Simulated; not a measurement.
All-electron atom: the actinium ion Ac+ in [Xe] 4f14 5d10 6s1 6p6 7s2 6d1 (not the ground configuration).

Calculated with a radial shooting solver on a logarithmic mesh with Libxc functionals: scalar-relativistic Kohn-Sham, LDA (Slater exchange, Perdew-Wang correlation), spin-unpolarised, spherical densities, finite nucleus; Fermi nuclear charge, rms radius 5.6697 fm.

Energy parts (Ry):
total: -51353.5584
kinetic: 59528.5898
electron-nucleus: -129213.1295
Hartree: 19193.4882
exchange-correlation: -862.5069

Orbitals (lengths in bohr, moments of r in powers of bohr):
| orbital | occ. | eigenvalue (Ry) | <1/r> |
|---|---|---|---|
| 1s | 2 | -7858.589 | 115.6 |
| 2s | 2 | -1451.767 | 27.23 |
| 2p | 6 | -1220.579 | 23.15 |
| 3s | 2 | -362.6835 | 10.06 |
| 3p | 6 | -297.9059 | 8.905 |
| 3d | 10 | -238.5262 | 8.295 |
| 4s | 2 | -90.70466 | 4.380 |
| 4p | 6 | -69.49999 | 3.883 |
| 4d | 10 | -47.11142 | 3.506 |
| 4f | 14 | -23.00728 | 3.154 |
| 5s | 2 | -20.16092 | 1.947 |
| 5p | 6 | -13.73070 | 1.683 |
| 5d | 10 | -6.73888 | 1.377 |
| 6s | 1 | -3.74641 | 0.8338 |
| 6p | 6 | -2.17679 | 0.6747 |
| 7s | 2 | -0.74178 | 0.3344 |
| 6d | 1 | -0.70255 | 0.4364 |

The highest occupied level is 6d at -9.559 eV. Summed over all electrons, <r^2> = 90.43 bohr^2, which gives a Langevin (diamagnetic) susceptibility term of -71.6 x 10^-6 cm^3/mol. The density falls to 0.001 e/bohr^3 at r = 5.15 bohr.

The calculation behind this needed 0.16 s of wall time on one thread (processor not recorded).
